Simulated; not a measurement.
Values are calculated unless marked as measured or tabulated.
The mendelevium ion Md3+, 98 electrons, occupied as [Hg] 5f13 6p5 (not the ground configuration). Level of theory: scalar-relativistic Kohn-Sham, PBEsol, spin-polarised, spherical densities, finite nucleus; open shells are filled with parallel spins first (spin-orbit coupling, left out, can overturn this in heavy ions); Fermi nuclear charge, rms radius 5.89 fm (estimated from 0.836 A^(1/3) + 0.57 fm) (a radial shooting solver on a logarithmic mesh with Libxc functionals).

X-ray form factor f0, the Fourier transform of the density (f0(0) = 98):

sin(theta)/lambda (1/angstrom),f0 (electrons)
0.05,97.142
0.1,94.702
0.15,91.032
0.2,86.592
0.25,81.823
0.3,77.068
0.4,68.373
0.5,61.142
0.6,55.222
0.8,46.173
1,39.576
1.25,33.348
1.5,28.335
2,20.619

The run behind this took 0.35 s on one thread (processor not recorded).
